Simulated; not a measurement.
Isoelectronic series with 70 electrons, each ion in its NIST ground configuration. Method: scalar-relativistic Kohn-Sham, r2SCAN, spin-polarised, spherical densities, finite nucleus; open shells are filled with parallel spins first (spin-orbit coupling, left out, can overturn this in heavy ions); meta-GGA in the generalised Kohn-Sham scheme; Fermi nuclear charge, rms radius of each element as measured or else 0.836 A^(1/3) + 0.57 fm; computed with a radial shooting solver on a logarithmic mesh with Libxc functionals. Total energies (hartree) and orbital eigenvalues (eV) (* marks an orbital that is empty in some or all of the ions):

[
 {"ion": "Yb", "configuration": "[Xe] 4f14 6s2", "E (hartree)": "-14059.5974", "4f": "-2.9923", "6s*": "-4.0093"},
 {"ion": "Ta3+", "configuration": "[Xe] 4f14 5d2", "E (hartree)": "-15602.2744", "4f": "-53.1715", "6s*": "-27.0449"},
 {"ion": "Os6+", "configuration": "[Xe] 4f14 5d2", "E (hartree)": "-17244.5423", "4f": "-132.8065", "6s*": "-63.2155"},
 {"ion": "Au9+", "configuration": "[Xe] 4f14 5d2", "E (hartree)": "-18988.1865", "4f": "-232.7285", "6s*": "-109.3660"},
 {"ion": "Pb12+", "configuration": "[Xe] 4f14 5d2", "E (hartree)": "-20835.7976", "4f": "-350.8615", "6s*": "-164.7559"},
 {"ion": "At15+", "configuration": "[Xe] 4f14 5d2", "E (hartree)": "-22790.6302", "4f": "-486.2036", "6s*": "-229.1133"},
 {"ion": "Ra18+", "configuration": "[Xe] 4f14 5d2", "E (hartree)": "-24855.8614", "4f": "-638.1702", "6s*": "-302.3586"},
 {"ion": "Pa21+", "configuration": "[Xe] 4f14 5d2", "E (hartree)": "-27036.5980", "4f": "-806.3802", "6s*": "-384.5425"},
 {"ion": "Pu24+", "configuration": "[Xe] 4f14 5d2", "E (hartree)": "-29335.9981", "4f": "-990.5795", "6s*": "-475.7666"},
 {"ion": "Bk27+", "configuration": "[Xe] 4f14 5d2", "E (hartree)": "-31761.8289", "4f": "-1190.572", "6s*": "-576.2515"},
 {"ion": "Fm30+", "configuration": "[Xe] 4f14 5d2", "E (hartree)": "-34317.8982", "4f": "-1406.228", "6s*": "-686.2108"},
 {"ion": "Lr33+", "configuration": "[Xe] 4f14 5d2", "E (hartree)": "-37012.0615", "4f": "-1637.435", "6s*": "-805.9641"},
 {"ion": "Sg36+", "configuration": "[Xe] 4f14 5d2", "E (hartree)": "-39852.9527", "4f": "-1884.109", "6s*": "-935.8940"},
 {"ion": "Mt39+", "configuration": "[Xe] 4f14 5d2", "E (hartree)": "-42848.8627", "4f": "-2146.183", "6s*": "-1076.421"}
]

4f drops below 6s between Yb and Ta3+.

Cost: 14 timed runs behind this took 0.25 to 0.55 s of wall time each (median 0.26 s), on one thread (processor not recorded).
